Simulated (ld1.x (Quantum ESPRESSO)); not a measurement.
## Cr (Z = 24) TM: all-electron and pseudo phase curves

ld1.x (Quantum ESPRESSO) 7.5 input, shortened:

```
&input
   title='Cr', zed=24., rel=1, dft='PBE', iswitch=3,
   config='[Ar] 3d5 4s1 4p0 4f-2'
 /
 &inputp
   pseudotype=2, tm=.true., lloc=1,
   nlcc=.true., new_core_ps=.true.
 /
4
3S  1  0   2.00   0.00  1.50  1.50  0.0
3D  3  2   5.00   0.00  2.15  2.15  0.0
4F  4  3  -2.00   0.05  1.70  1.70  0.0
3P  2  1   6.00   0.00  1.55  1.55  0.0
 &test
   configts(1)='3s2 3p6 3d5 4s1 4p0'
 /
```

Occupied shells without a wave of their own: 4s. They enter only through the test configuration that unscreens the potential, and ld1.x also counts them in the model core charge.

The phase is arctan(r·u′/u) with u = r·R(r), unwrapped; energies in Ry, scanned from -7 to 5 Ry. A pole is an energy at which the radial function vanishes at the test radius. The pseudo phase is shifted by a multiple of π to meet the all-electron one at the reference energy, and phase errors are pseudo minus all-electron; the curves can meet again beyond the range given. Levels narrower than the energy grid can be missing from the lists of poles.

**Question.** For each channel, where are the poles, and over which energies does the pseudopotential scatter like the atom?

**Answer.**

| channel | radius (bohr) | reference energy (Ry) | poles, all-electron | poles, pseudo | unbroken range about the reference energy with phases within 0.05 rad | phase error 1 Ry above the reference energy (rad) |
| --- | --- | --- | --- | --- | --- | --- |
| s | 2.35 | -5.44 | -5.41, 3.20 | -5.41, 2.61 | below -0.7 | -0.000 |
| p | 2.35 | -3.34 | -3.27, 4.28 | -3.27, 4.20 | the whole range | -0.000 |
| d | 2.35 | -0.21 | 0.13 | 0.14 | below 1.5 | +0.015 |
| f | 2.35 | 0.05 | none | none | the whole range | +0.000 |

The potential misses its own reference levels by up to 0.3 eV. ld1.x takes every shell without a wave as core, so the model core holds the 4s electrons as well and exchange and correlation see them twice. This cancels in the reference configuration, but the file is broken for other ones, and its errors say nothing about a proper core correction.

Phases in the d channel:

```tsv
E (Ry)	all-electron	pseudo
-7.00	1.412	1.412
-6.74	1.409	1.409
-6.48	1.406	1.406
-6.22	1.403	1.403
-5.96	1.399	1.399
-5.70	1.395	1.395
-5.44	1.391	1.391
-5.18	1.387	1.387
-4.92	1.383	1.383
-4.66	1.377	1.378
-4.40	1.372	1.372
-4.14	1.366	1.366
-3.88	1.359	1.360
-3.62	1.352	1.352
-3.36	1.344	1.344
-3.10	1.335	1.335
-2.84	1.324	1.325
-2.58	1.312	1.313
-2.32	1.298	1.298
-2.06	1.280	1.281
-1.80	1.258	1.260
-1.54	1.229	1.231
-1.28	1.189	1.191
-1.02	1.124	1.127
-0.76	1.000	1.004
-0.50	0.637	0.643
-0.24	-0.759	-0.759
0.02	-1.466	-1.463
0.28	-1.659	-1.653
0.54	-1.759	-1.749
0.80	-1.833	-1.818
1.06	-1.905	-1.882
1.32	-1.986	-1.949
1.58	-2.089	-2.030
1.84	-2.238	-2.136
2.10	-2.470	-2.287
2.36	-2.845	-2.516
2.62	-3.351	-2.861
2.88	-3.801	-3.307
3.14	-4.093	-3.718
3.40	-4.271	-4.006
3.66	-4.386	-4.192
3.92	-4.465	-4.314
4.18	-4.523	-4.400
4.44	-4.568	-4.463
4.70	-4.604	-4.511
4.96	-4.633	-4.548
```

Time and hardware: the run behind this needed 4.9 s of wall time on one thread (processor not recorded).
